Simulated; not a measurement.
The numbers below are computed, except where a source is named.
Db I, configuration [Rn] 5f14 6d3 7s2. Level of theory: Dirac Kohn-Sham, LDA (Slater exchange, Perdew-Wang correlation), spin-unpolarised, spherical densities, finite nucleus; open shells are shared between the two j in proportion to 2j + 1; Fermi nuclear charge, rms radius 5.96 fm (estimated from 0.836 A^(1/3) + 0.57 fm) (a radial shooting solver on a logarithmic mesh with Libxc functionals).

Unscreened Slater integrals over Kohn-Sham orbitals (hartree). Large and small components are both included.

\begin{tabular}{lr}
integral & value \\ \hline
F0(6d5/2,6d5/2) & 0.34457 \\
F2(6d5/2,6d5/2) & 0.17215 \\
F4(6d5/2,6d5/2) & 0.11115 \\
F0(6d5/2,6d3/2) & 0.36171 \\
F2(6d5/2,6d3/2) & 0.18096 \\
G2(6d5/2,6d3/2) & 0.18009 \\
G4(6d5/2,6d3/2) & 0.11672 \\
F0(6d5/2,7s1/2) & 0.30980 \\
G2(6d5/2,7s1/2) & 0.13052 \\
F0(6d5/2,5f7/2) & 0.45240 \\
F2(6d5/2,5f7/2) & 0.11575 \\
F4(6d5/2,5f7/2) & 0.055332 \\
G1(6d5/2,5f7/2) & 0.048173 \\
G3(6d5/2,5f7/2) & 0.038367 \\
G5(6d5/2,5f7/2) & 0.029518 \\
F0(6d3/2,6d3/2) & 0.38149 \\
F2(6d3/2,6d3/2) & 0.19307 \\
F0(6d3/2,7s1/2) & 0.32094 \\
G2(6d3/2,7s1/2) & 0.12240 \\
F0(6d3/2,5f7/2) & 0.49306 \\
F2(6d3/2,5f7/2) & 0.13888 \\
G3(6d3/2,5f7/2) & 0.050252 \\
G5(6d3/2,5f7/2) & 0.038393 \\
F0(7s1/2,7s1/2) & 0.28954 \\
F0(7s1/2,5f7/2) & 0.37153 \\
G3(7s1/2,5f7/2) & 0.016059 \\
F0(5f7/2,5f7/2) & 0.99190 \\
F2(5f7/2,5f7/2) & 0.49518 \\
F4(5f7/2,5f7/2) & 0.32543 \\
F6(5f7/2,5f7/2) & 0.23990 \\
\end{tabular}

Time and hardware: the calculation behind this took 0.16 s of wall time on one thread (processor not recorded).
